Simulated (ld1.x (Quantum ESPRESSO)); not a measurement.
# magnesium (Mg): TM pseudisation with PBE, fully relativistic reference atom.

The input file (ld1.x (Quantum ESPRESSO) 7.5):

```
&input
   title='Mg', zed=12., rel=2, dft='PBE', iswitch=3,
   config='[Ne] 3s2 3p0 3d-2', rel_dist='average',
   nld=5, rlderiv=3.00, eminld=-5.0, emaxld=5.0, deld=0.02
 /
 &inputp
   pseudotype=2, tm=.true., lloc=2,
   nlcc=.true.,
   file_pseudopw='Mg.UPF', file_wfcaegen='ae.wfc', file_wfcncgen='nc.wfc', file_beta='beta', file_chi='chi'
 /
3
3S  1  0   2.00   0.00  2.75  2.75  0.0
2P  2  1   6.00   0.00  0.95  0.95  0.0
3D  3  2  -2.00   0.05  2.20  2.20  0.0
 &test
   configts(1)='2p6 3s2 3p0'
 /
```

Command:

```bash
ld1.x < Mg.in > Mg.out
```

Output (shortened: banner, matrices, multipoles, cross overlaps and the repeated all-electron block are left out):

```
Program LD1 v.7.5
     --------------------------- All-electron run ----------------------------

     Mg
     dirac relativistic calculation

     atomic number is 12.00
     dft =PBE   lsd =0 sic =0 latt =0  beta=0.20 tr2=1.0E-14
     Exchange-correlation= PBE
                           (   1   4   3   4   0   0   0)
     mesh =1129 r(mesh) = 100.99726 a.u. xmin = -7.00 dx = 0.01250
     1 Ry =  13.60569312 eV, c = 137.03599908

     n l j   nl                  e(Ry)          e(Ha)          e(eV)
     Spin orbit split results
     1 0 0.5 1S 1( 2.00)       -92.5775       -46.2887     -1259.5807
     2 0 0.5 2S 1( 2.00)        -5.8681        -2.9341       -79.8401
     2 1 0.5 2P 1( 2.00)        -3.4398        -1.7199       -46.8006
     2 1 1.5 2P 1( 4.00)        -3.4186        -1.7093       -46.5122
     3 0 0.5 3S 1( 2.00)        -0.3458        -0.1729        -4.7053
     3 1 0.5 3P 1( 0.00)        -0.0981        -0.0490        -1.3344
     3 1 1.5 3P 1( 0.00)        -0.0976        -0.0488        -1.3278
     Averaged results
     1 0     1S 1( 2.00)       -92.5775       -46.2887     -1259.5807
     2 0     2S 1( 2.00)        -5.8681        -2.9341       -79.8401
     2 1     2P 1( 6.00)        -3.4256        -1.7128       -46.6083
     3 0     3S 1( 2.00)        -0.3458        -0.1729        -4.7053
     3 1     3P 1( 0.00)        -0.0978        -0.0489        -1.3300

     final scf error:  4.7E-15 reached in  29 iterations

     Etot =    -400.561099 Ry,    -200.280549 Ha,   -5449.911385 eV

     Ekin =     401.142051 Ry,     200.571025 Ha,    5457.815644 eV
     Encl =    -960.906056 Ry,    -480.453028 Ha,  -13073.792916 eV
     Eh   =     191.881483 Ry,      95.940741 Ha,    2610.680571 eV
     Exc  =     -32.678576 Ry,     -16.339288 Ha,    -444.614683 eV

     normalization and overlap integrals

     s(1S/1S) =  1.000000  <r> =   0.1306  <r2> =    0.0230  r(max) =   0.0854
     s(2S/2S) =  1.000000  <r> =   0.6971  <r2> =    0.5855  r(max) =   0.5434
     s(2P/2P) =  1.000000  <r> =   0.6879  <r2> =    0.6086  r(max) =   0.4796
     s(2P/2P) =  1.000000  <r> =   0.6902  <r2> =    0.6126  r(max) =   0.4796
     s(3S/3S) =  1.000000  <r> =   3.1505  <r2> =   11.6547  r(max) =   2.5602
     s(3P/3P) =  1.000000  <r> =   4.5872  <r2> =   25.4416  r(max) =   3.4559
     s(3P/3P) =  1.000000  <r> =   4.5970  <r2> =   25.5485  r(max) =   3.4559

     ------------------------ End of All-electron run ------------------------

     --------------------- Generating NC pseudopotential ---------------------

      Generating local pot.: lloc=2, j= 1.50, matching radius rcloc =   2.2000

      Generating local pot.: lloc=2, j= 2.50, matching radius rcloc =   2.2000

      Computing core charge for nlcc:

       r > 0.19 : true rho core
       r < 0.19 : rho core = a sin(br)/r    a=  46.60  b=  13.03

      Integrated core pseudo-charge :   3.03

     Fully relativistic calculation: |psi|^2

     Wfc 3S LC norm =  0.99998259 SC norm =  0.00001564 missing  0.00000177

     Wfc 2P LC norm =  0.99979189 SC norm =  0.00020811 missing  0.00000000

     Wfc 2P LC norm =  0.99979286 SC norm =  0.00020714 missing  0.00000000

      Wfc   3S  rcut= 2.760  Using Troullier-Martins method

      Wfc   2P  rcut= 0.942  Using Troullier-Martins method

      Wfc   2P  rcut= 0.942  Using Troullier-Martins method

     ------------------- End of pseudopotential generation -------------------

     Computing logarithmic derivative in   2.99326

       Warning: n=2, l=1 expected 0 nodes, found 1
       Setting wfc to zero for this iteration
       (This warning will only be printed once per wavefunction)

     Computing logarithmic derivative in   2.99326
     Computing the partial wave expansion
     R is outside the sphere for l=    0 j= 0.50
     R is outside the sphere for l=    1 j= 0.50
     R is outside the sphere for l=    1 j= 1.50
       no projector for channel:   2
       no projector for channel:   2

     ---------------------- Testing the pseudopotential ----------------------

     Mg
     dirac relativistic calculation

     atomic number is 12.00   valence charge is  8.00
     dft =PBE   lsd =0 sic =0 latt =0  beta=0.20 tr2=1.0E-14
     mesh =1129 r(mesh) = 100.99726 xmin = -7.00 dx = 0.01250

     n l  j  nl             e AE (Ry)       e PS (Ry)    De AE-PS (Ry)
     2 1 0.5 2P   1( 2.00)       -3.43978       -3.43978        0.00000
     2 1 1.5 2P   1( 4.00)       -3.41859       -3.41863        0.00005
     1 0 0.5 3S   1( 2.00)       -0.34583       -0.34583        0.00000
     3 1 0.5 3P   1( 0.00)       -0.09808       -0.10043        0.00235
     3 1 1.5 3P   1( 0.00)       -0.09759       -0.09993        0.00234

     eps = 8.6E-15  iter = 16

     Etot =    -400.561099 Ry,    -200.280549 Ha,   -5449.911385 eV
     Etotps =   -83.668165 Ry,     -41.834083 Ha,   -1138.363379 eV

     Ekin =      81.078904 Ry,      40.539452 Ha,    1103.134681 eV
     Encl =    -134.187808 Ry,     -67.093904 Ha,   -1825.718136 eV
     Ehrt =      57.531390 Ry,      28.765695 Ha,     782.754433 eV
     Ecxc =     -21.769327 Ry,     -10.884663 Ha,    -296.186781 eV
     (Ecc =      -7.317665 Ry,      -3.658833 Ha,     -99.561907 eV)
     Epseu=     -66.321323 Ry,     -33.160662 Ha,    -902.347575 eV

     ---------------------- End of pseudopotential test ----------------------
```

Generation and configuration tests took about 1.6 s on one core of a shared server CPU.
